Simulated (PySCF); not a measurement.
Isomers of C8H16, mass 112.125 u with the commonest isotopes. Method used: PySCF 2.14.0, PBE0-D3(BJ)/def2-SVP geometry optimisation, gas phase. One conformer each, none proved a minimum here; rigid rotors.

Question: Order these by radius of gyration √(Σ m r²/M), smallest first.
A. `[CH3:1][C:2]([CH3:3])=[C:4]([CH3:5])[CH:6]([CH3:7])[CH3:8]` with C2–C4–C6–C7 102°
B. `[CH3:1][CH2:2][C@H:3]([CH3:4])[CH:5]=[C:6]([CH3:7])[CH3:8]` with C1–C2–C3–C4 -174°, C2–C3–C5–C6 -115°
C. `[CH2:1]=[C:2]([CH3:3])[C:4]([CH3:5])([CH3:6])[CH2:7][CH3:8]` with C1–C2–C4–C5 117°, C2–C4–C7–C8 58°
D. `[CH3:1][CH:2]1[CH2:3][CH2:4][CH2:5][CH2:6][CH2:7][CH2:8]1` with C1–C2–C3–C4 -165°, C2–C3–C4–C5 87°, C3–C4–C5–C6 -69°, C4–C5–C6–C7 52° (methylcycloheptane)

Answer: C (1.946 Å), D (1.974 Å), A (2.111 Å), B (2.213 Å).

Question: Order these by out-of-plane moment Σ m c² = (Ia + Ib − Ic)/2, smallest first.
A. `[CH2:1]=[C:2]([CH3:3])[C:4]([CH3:5])([CH3:6])[CH2:7][CH3:8]` with C1–C2–C4–C5 117°, C2–C4–C7–C8 58° (2,3,3-trimethyl-1-pentene)
B. `[CH2:1]=[CH:2][CH2:3][C@@H:4]([CH3:5])[CH:6]([CH3:7])[CH3:8]` with C1–C2–C3–C4 -121°, C2–C3–C4–C5 67°, C3–C4–C6–C7 -56° (4,5-dimethyl-1-hexene)
C. `[CH3:1][C:2]([CH3:3])=[C:4]([CH3:5])[CH:6]([CH3:7])[CH3:8]` with C2–C4–C6–C7 102°
D. `[CH3:1][CH:2]1[CH2:3][CH2:4][CH2:5][CH2:6][CH2:7][CH2:8]1` with C1–C2–C3–C4 -165°, C2–C3–C4–C5 87°, C3–C4–C5–C6 -69°, C4–C5–C6–C7 52° (methylcycloheptane)
E. `[CH3:1][CH2:2][C@H:3]([CH3:4])[CH:5]=[C:6]([CH3:7])[CH3:8]` with C1–C2–C3–C4 -174°, C2–C3–C5–C6 -115° (2,4-dimethyl-2-hexene)

Answer: D (32.79 u·Å²), C (54.25 u·Å²), B (57.85 u·Å²), E (62.60 u·Å²), A (104.43 u·Å²).

Question: Order these by dipole moment, smallest first.
A. `[CH3:1][CH2:2][C@H:3]([CH3:4])[CH:5]=[C:6]([CH3:7])[CH3:8]` with C1–C2–C3–C4 -174°, C2–C3–C5–C6 -115°
B. `[CH2:1]=[C:2]([CH3:3])[C:4]([CH3:5])([CH3:6])[CH2:7][CH3:8]` with C1–C2–C4–C5 117°, C2–C4–C7–C8 58°
C. `[CH3:1][CH:2]1[CH2:3][CH2:4][CH2:5][CH2:6][CH2:7][CH2:8]1` with C1–C2–C3–C4 -165°, C2–C3–C4–C5 87°, C3–C4–C5–C6 -69°, C4–C5–C6–C7 52° (methylcycloheptane)

Answer: C (0.07 D), A (0.36 D), B (0.50 D).

| SMILES | point group | Ia (u·Å²) | Ib (u·Å²) | Ic (u·Å²) | κ | μa (D) | μb (D) | μc (D) |
| --- | --- | --- | --- | --- | --- | --- | --- | --- |
| CC[C@H](C)C=C(C)C | C1 | 200.60 | 410.98 | 486.38 | -0.74 | 0.26 | 0.11 | 0.22 |
| CC1CCCCCC1 | C1 | 171.60 | 298.05 | 404.06 | -0.47 | 0.03 | 0.03 | 0.06 |
| C=C(C)C(C)(C)CC | C1 | 241.52 | 287.40 | 320.07 | -0.30 | 0.25 | 0.04 | 0.43 |
| CC(C)=C(C)C(C)C | C1 | 181.10 | 372.80 | 445.40 | -0.73 | 0.10 | 0.05 | 0.04 |
| C=CC[C@@H](C)C(C)C | C1 | 155.53 | 460.94 | 500.76 | -0.92 | 0.43 | 0.02 | 0.13 |

Time and hardware: 5 timed runs behind this (PBE0-D3(BJ)/def2-SVP geometry optimisation; inputs of 24 atoms) needed 59 s to 10 min of wall time each (median 3 min), on one thread of various AMD EPYC, Arm Neoverse and Intel Xeon processors. The hosts were shared with other jobs.
